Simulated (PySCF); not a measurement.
Screening by computed properties: pick the candidate that meets the target.

Species are written as SMILES; each is one conformer at its optimised geometry, gas phase, non-relativistic unless stated. Electronic properties by PySCF.

Dipoles, sizes and rotational constants follow the conformer. The torsions of the flexible species, by atom-mapped SMILES:
- `[CH3:1][SiH2:2]/[CH:3]=[CH:4]/[SiH2:5][PH2:6]`: C1–Si2–C3–C4 161°, C3–C4–Si5–P6 3°, H–P6–Si5–C4 172°, H–P6–Si5–C4 79°
- `[CH3:1][C@@H:2]1[SiH2:3][CH2:4][Si@H:5]1[PH2:6]`: H–P6–Si5–C4 180°, H–P6–Si5–C4 -87°
- `[CH2:1]=[CH:2][Si@H:3]([C:4]#[N:5])[S:6][SiH3:7]`: C1–C2–Si3–C4 -17°, C2–Si3–S6–Si7 162°
- `[CH2:1]=[CH:2][SiH2:3][Si@H:4]([CH3:5])[PH2:6]`: C1–C2–Si3–Si4 97°, C2–Si3–Si4–C5 60°, H–P6–Si4–Si3 44°, H–P6–Si4–Si3 -48°
- `[NH2:1][SiH2:2][O:3][SiH2:4][O:5][SiH3:6]`: N1–Si2–O3–Si4 -158°, Si2–O3–Si4–O5 -15°, O3–Si4–O5–Si6 -14°, H–N1–Si2–O3 -177°, H–N1–Si2–O3 -37°
- `[F:1][CH:2]([F:3])[O:4][CH:5]([SiH3:6])[SiH3:7]`: F1–C2–O4–C5 -85°, C2–O4–C5–Si6 -166°
- `[CH3:1][Si@H:2]1[CH2:3][Si@@H:4]([PH2:5])[CH2:6]1`: H–P5–Si4–C3 -179°, H–P5–Si4–C3 -86°

The conformers of `N#C[Si@H]1C[SiH2]SC1` aren't listed.

Problem. Wanted: static isotropic polarisability between 100 au and 120 au (CAM-B3LYP/def2-SVPD) and electronic spatial extent ⟨r²⟩ about the centre of nuclear charge below 1550 bohr² (CAM-B3LYP/def2-SVPD), at GFN2-xTB geometries. Which candidate meets both?
A. `C=C[SiH2][Si@H](C)P`
B. `C[SiH2]/C=C/[SiH2]P`
C. `C[C@@H]1[SiH2]C[Si@H]1P`
D. `N[SiH2]O[SiH2]O[SiH3]`
E. `C=C[Si@H](C#N)S[SiH3]`

Solution. C. Computed values:
```csv
species,static isotropic polarisability,electronic spatial extent ⟨r²⟩ about the centre of nuclear charge
N[SiH2]O[SiH2]O[SiH3],87.3 au,1503 bohr²
C=C[Si@H](C#N)S[SiH3],111.0 au,1592 bohr²
C[C@@H]1[SiH2]C[Si@H]1P,113.8 au,1290 bohr²
C[SiH2]/C=C/[SiH2]P,118.7 au,1891 bohr²
C=C[SiH2][Si@H](C)P,121.0 au,1425 bohr²
```

Problem. Wanted: lowest triplet excitation (Tamm–Dancoff) between 5.3 eV and 6.6 eV (TDA CAM-B3LYP/def2-SVPD) and lowest singlet excitation above 6.3 eV (TDDFT CAM-B3LYP/def2-SVPD), at GFN2-xTB geometries. Which candidate meets both?
A. `C[C@@H]1[SiH2]C[Si@H]1P`
B. `C[SiH2]/C=C/[SiH2]P`
C. `FC(F)OC([SiH3])[SiH3]`
D. `N#C[Si@H]1C[SiH2]SC1`
E. `O([SiH2]O[SiH3])[SiH2]N`

Solution. E. Computed values:
```
                species  lowest triplet excitation (Tamm–Dancoff)  lowest singlet excitation
    C[SiH2]/C=C/[SiH2]P                                   4.10 eV                    5.75 eV
   N#C[Si@H]1C[SiH2]SC1                                   4.95 eV                    5.42 eV
C[C@@H]1[SiH2]C[Si@H]1P                                   5.74 eV                    6.09 eV
O([SiH2]O[SiH3])[SiH2]N                                   6.16 eV                    6.52 eV
  FC(F)OC([SiH3])[SiH3]                                   7.08 eV                    7.47 eV
```

Problem. Wanted: HOMO–LUMO gap between 9.3 eV and 10 eV (CAM-B3LYP/def2-SVPD) and dipole moment above 0.9 D (CAM-B3LYP/def2-SVPD), at GFN2-xTB geometries. Which candidate meets both?
A. `FC(F)OC([SiH3])[SiH3]`
B. `C[Si@H]1C[Si@@H](P)C1`
C. `C[SiH2]/C=C/[SiH2]P`
D. `C=C[SiH2][Si@H](C)P`
E. `[SiH2](O[SiH2]N)O[SiH3]`

Solution. E. Computed values:
```csv
species,HOMO–LUMO gap,dipole moment
C=C[SiH2][Si@H](C)P,8.73 eV,1.04 D
C[SiH2]/C=C/[SiH2]P,8.89 eV,0.66 D
C[Si@H]1C[Si@@H](P)C1,9.65 eV,0.43 D
[SiH2](O[SiH2]N)O[SiH3],9.81 eV,1.40 D
FC(F)OC([SiH3])[SiH3],10.56 eV,2.96 D
```

Problem. Wanted: HOMO energy between -8.8 eV and -8.6 eV (CAM-B3LYP/def2-SVPD) and smallest rotational constant below 0.86 GHz (GFN2-xTB), at GFN2-xTB geometries. Which candidate meets both?
A. `C=C[SiH2][Si@H](C)P`
B. `FC(F)OC([SiH3])[SiH3]`
C. `C[SiH2]/C=C/[SiH2]P`
D. `C=C[Si@H](C#N)S[SiH3]`
E. `C[C@@H]1[SiH2]C[Si@H]1P`

Solution. C. Computed values:
| species | HOMO energy | smallest rotational constant |
| --- | --- | --- |
| FC(F)OC([SiH3])[SiH3] | -9.74 eV | 0.808 GHz |
| C=C[Si@H](C#N)S[SiH3] | -8.95 eV | 0.715 GHz |
| C[SiH2]/C=C/[SiH2]P | -8.66 eV | 0.592 GHz |
| C[C@@H]1[SiH2]C[Si@H]1P | -8.56 eV | 0.988 GHz |
| C=C[SiH2][Si@H](C)P | -8.30 eV | 0.908 GHz |

Cost: 8 timed runs behind this (TDDFT CAM-B3LYP/def2-SVPD; inputs of 14 to 17 atoms) took 38 s to 2.1 min of wall time each (median 82 s), on one thread of various AMD EPYC, Arm Neoverse and Intel Xeon processors (where recorded). Some hosts were shared with other jobs.
